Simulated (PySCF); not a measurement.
ZrCp2Cl2, C10H10Cl2Zr (singlet state).
Bonds: Zr1–C2, Zr1–C3, Zr1–C4, Zr1–C5, Zr1–C6, Zr1–C12, Zr1–C13, Zr1–C14, Zr1–C15, Zr1–C16, Zr1–Cl22, Zr1–Cl23, C2–C3, C2–C6, C3–C4, C4–C5, C5–C6, C12–C13, C12–C16, C13–C14, C14–C15, C15–C16. Hydrogens: H7 on C2; H8 on C3; H9 on C4; H10 on C5; H11 on C6; H17 on C12; H18 on C13; H19 on C14; H20 on C15; H21 on C16.

Computed, not measured: PySCF, PBE0-D3(BJ)/def2-SVP geometry optimisation, gas phase, def2 core potentials past Kr.

Give the optimised bond lengths and angles.

```csv
bond,length (pm)
"Zr1–C2, Zr1–C3",251.0
"Zr1–C4, Zr1–C5, Zr1–C15",253.3
"Zr1–C6, Zr1–C12, Zr1–C16",249.8
"Zr1–C13, Zr1–C14",252.4
"Zr1–Cl22, Zr1–Cl23",241.6
C2–C3 and 4 like bonds,141.1
C2–C6 and 4 like bonds,142.0
C2–H7 and 9 like bonds,108.9
```

Bonds in one row agree within 1 pm and their mean is given. A selection of angles:
```csv
angle,degrees
C2–Zr1–C3,32.7
C2–Zr1–C4,54.0
C2–Zr1–C12,77.1
C2–Zr1–C13,107.8
C2–Zr1–C14,128.9
C2–Zr1–Cl22,117.9
C2–Zr1–Cl23,125.8
C3–Zr1–C12,104.2
C3–Zr1–C13,136.8
C3–Zr1–C14,142.1
C3–Zr1–C15,110.1
C3–Zr1–C16,90.2
C3–Zr1–Cl22,86.0
C3–Zr1–Cl23,131.5
C4–Zr1–C5,32.2
C4–Zr1–C12,131.1
C4–Zr1–C13,157.8
C4–Zr1–C14,168.3
C4–Zr1–C16,122.9
C4–Zr1–Cl22,79.9
C4–Zr1–Cl23,100.3
C5–Zr1–C12,116.5
C5–Zr1–C14,159.3
C5–Zr1–C15,161.6
C5–Zr1–Cl22,106.8
C6–Zr1–C12,84.2
C6–Zr1–C14,135.7
C6–Zr1–C15,132.6
C6–Zr1–C16,100.1
C6–Zr1–Cl22,133.9
C6–Zr1–Cl23,93.0
C13–Zr1–Cl22,122.1
C14–Zr1–Cl22,89.6
C16–Zr1–Cl22,102.8
Cl22–Zr1–Cl23,98.7
Zr1–C2–C3,73.6
Zr1–C2–H7,119.3
C3–C2–C6,108.0
C3–C2–H7,126.0
Zr1–C3–C4,74.6
Zr1–C3–H8,117.8
Zr1–C5–C6,72.2
```

Torsions: C2–Zr1–C4–C3 -37° (synclinal); C2–Zr1–C5–C4 -78° (synclinal); C2–Zr1–C12–C13 -160° (antiperiplanar); C2–Zr1–C13–C12 21° (synperiplanar); C2–Zr1–C14–C13 -58° (synclinal); C2–Zr1–C15–C14 -137° (anticlinal); C2–Zr1–C16–C12 -86° (synclinal). The mirror-image conformer, all signs reversed, is as good.

Zr1 (zirconium bonded to 10 C and 2 Cl) has angles from 32.2° to 168.3°. The C–Zr distances run from 2.497 Å (Zr1–C16) to 2.535 Å (Zr1–C5), a spread of 0.038 Å.

Point group: near Cs, missed by 0.40 Å at most; the miss may be what the optimiser left on a soft mode. Stationary, but not proved a minimum.

Run time: the PBE0-D3(BJ)/def2-SVP geometry optimisation behind this (23 atoms in its input) took 16 min on one thread of Arm Neoverse V1, with a peak memory of 1.8 GiB. The host was shared with other jobs.
